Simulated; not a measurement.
An input meant for Ag₂F⁺ (charge 1, singlet; atoms displaced at random, 0.03 Å in each coordinate).

```yaml
crystal:
  periodic: [false, false, false]
  atoms:
    - {symbol: Ag, position_ang: [-0.216156, -2.105544, -0.338306]}
    - {symbol: Ag, position_ang: [0.289325, 2.009971, 0.299221]}
    - {symbol: F, position_ang: [-0.021380, 0.004668, 0.002599]}
basis:
  gaussian: {orbitals: def2-TZVP}
total_charge: 1
hamiltonian: {xc: {name: wB97X-D}}
output: {forces: true}
```

```sh
$ dft run in.yaml --threads 4 --pin off --events-out ev --progress --plain --max-ram 3916MiB
```

Shortened log:

```
Error: YAML parse error: error: line 10 column 19: hamiltonian.xc: no functional is named "wB97X-D"; the names, which are not case-sensitive, are SVWN5, SPW92, PBE, PBE0, PBEsol, revPBE, revPBE0, RPBE, rPW86-PBE, HSE06, wPBEh, LC-wPBE, HISS, HF, BLYP, B3LYP, B3LYP5, BHLYP, CAM-B3LYP, r2SCAN, r2SCANh, r2SCAN0, r2SCAN50, B97, wB97, wB97X, wB97X-V, B97M-V, wB97M-V, B2PLYP, B2GP-PLYP, PBE0-DH, PBE-QIDH
 8 |   gaussian: {orbitals: def2-TZVP}
 9 | total_charge: 1
10 | hamiltonian: {xc: {name: wB97X-D}}
11 | output: {forces: true}
```

(1) What is wrong with this run?

Answers

(1) The method's name isn't one that the program takes here. The program refused the input.

The run behind this (3 atoms in its input) lasted 0.05 s of wall time on 4 threads of Intel Xeon Platinum 8259CL. The host was shared with other jobs. The program was a development build.
